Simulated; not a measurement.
All-electron atom: N4+ in [He] 2s1 (the NIST ground configuration). Method: scalar-relativistic Kohn-Sham, PBEsol, spin-polarised, spherical densities, finite nucleus; open shells are filled with parallel spins first; Fermi nuclear charge, rms radius 2.5582 fm; computed with a radial shooting solver on a logarithmic mesh with Libxc functionals.

Local quantities along the radius. ELF = 1/(1 + alpha^2) is the electron localisation function; alpha = (tau - tau_W)/tau_unif compares the Pauli kinetic energy density with that of the uniform gas (summed over spins); s = |grad rho|/(2 (3 pi^2)^(1/3) rho^(4/3)) is the reduced gradient; r v_xc is r times the local exchange-correlation potential of spin up (hartree bohr). tau is taken from the large components.

r (bohr)	ELF	alpha	s	r v_xc
0.01431	1.000	4.751e-06	0.4146	-0.09611
0.01747	1.000	7.383e-06	0.4196	-0.1126
0.02117	1.000	0.00001142	0.4259	-0.1313
0.02586	1.000	0.00001826	0.4343	-0.1540
0.03158	1.000	0.00002974	0.4451	-0.1804
0.03827	1.000	0.00004849	0.4581	-0.2094
0.04674	1.000	0.00008282	0.4753	-0.2434
0.05664	1.000	0.0001426	0.4963	-0.2795
0.06917	1.000	0.0002608	0.5243	-0.3200
0.08449	1.000	0.0004996	0.5606	-0.3624
0.1024	1.000	0.0009831	0.6062	-0.4029
0.125	1.000	0.002129	0.6693	-0.4423
0.1515	1.000	0.004836	0.7516	-0.4736
0.1851	1.000	0.01257	0.8703	-0.4947
0.226	0.999	0.03702	1.039	-0.4984
0.2739	0.986	0.1196	1.271	-0.4812
0.3345	0.823	0.4635	1.596	-0.4463
0.4053	0.257	1.700	1.899	-0.4172
0.495	0.062	3.898	1.748	-0.3526
0.6046	0.150	2.379	0.9291	-0.3871
0.7326	0.749	0.5791	0.6034	-0.5380
0.8948	0.989	0.1060	0.8196	-0.6043
1.084	1.000	0.02052	1.245	-0.5983
1.324	1.000	0.003650	1.927	-0.5183
1.617	1.000	0.0006032	3.102	-0.4148
1.96	1.000	0.00009345	5.298	-0.3697
2.394	1.000	0.00001090	10.47	-0.3159
2.9	1.000	1.080e-06	23.46	-0.2004
3.543	1.000	6.965e-08	65.87	-0.09216

On this mesh the ELF has minima near r = 0.50 bohr, which separate the shells.

Self-consistent cycle (total energy in hartree, residual of the potential): 1: -48.063574, 3e+00; 2: -48.119009, 2e+00; 3: -48.168418, 3e-02; 4: -48.168484, 5e-03; 5: -48.168484, 7e-04; 6: -48.168485, 2e-05; 7: -48.168485, 3e-06; 8: -48.168485, 4e-07; 9: -48.168485, 7e-07; 10: -48.168485, 2e-07; 11: -48.168485, 1e-07; 12: -48.168485, 7e-09; 13: -48.168485, 6e-09; 14: -48.168485, 3e-10.

The run behind this needed 0.08 s on one thread of Arm Neoverse N1. The host was shared with other jobs.
